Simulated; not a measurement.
## Energy profile

The step: CF₃ ([F][C]([F])[F]) + SiH₃Cl ([SiH3][Cl]) → CHF₃ ([F][CH]([F])[F]) + SiH₂Cl ([SiH2][Cl]); bonds formed: H1–C4; bonds broken: H1–Si2 (atoms numbered as in the saddle structure below).

H1  (-0.007, 0.032, 0.098)
Si2  (0.649, -1.428, 0.071)
Cl3  (0.766, -2.017, -1.890)
C4  (-0.675, 1.508, 0.070)
F5  (-1.868, 1.419, -0.484)
F6  (-0.777, 1.945, 1.312)
F7  (0.102, 2.308, -0.634)
H8  (2.016, -1.383, 0.644)
H9  (-0.207, -2.385, 0.813)
(Å)

Electronic energies by CCSD(T) at an estimated basis limit (MP2 extrapolated from triple and quadruple zeta, plus CCSD(T) − MP2 in triple zeta), on PBE0-D4/def2-TZVP structures; CH$_{3}$ClF$_{3}$Si, doublet; no counterpoise correction; spin–orbit coupling, which lowers free halogen atoms and radicals such as OH and SH, is left out. Program: an electronic-structure code. Basis: def2-TZVPP and def2-QZVPP. Cores are frozen in the correlated methods; orbitals are unrestricted. Extrapolation: Hartree–Fock as exp(−7.88 √X), correlation as X^−2.97.

Problem. Give the profile in kcal/mol, counted from the separated reactants. (An estimate is asked for; the value comes from the calculation.)

Solution. By the calculation:
| point | kcal/mol |
| --- | --- |
| separated: SiH$_{3}$Cl (linked as [SiH3][Cl]; H1, Si2, Cl3, H8, H9; singlet) + CF$_{3}$ (linked as [F][C]([F])[F]; C4, F5, F6, F7; doublet) | 0.00 |
| start structure | -1.01 |
| saddle | 7.39 |
| end structure | -18.62 |
| separated: CHF$_{3}$ (linked as [F][CH]([F])[F]; H1, C4, F5, F6, F7; singlet) + SiH$_{2}$Cl (linked as [SiH2][Cl]; Si2, Cl3, H8, H9; doublet) | -17.00 |

No T1 diagnostic of these runs exceeds 0.015. ⟨S²⟩ of the unrestricted Hartree–Fock references: 0.75 to 0.77 (a pure state has 0.75). The end structure is not quite a true minimum (one mode of 51i cm⁻¹).

Radical steps of this kind take place in plasma deposition and etching.

For scale, one of the runs: CCSD(T)/def2-TZVPP, 250 basis functions (an equivalent command: `dft run in.yaml --threads 2 --backend cuda`). The run took 12 s on 2 CPU threads and a share of one NVIDIA H100 (shared host), with 0.88 GiB of host memory at its peak.
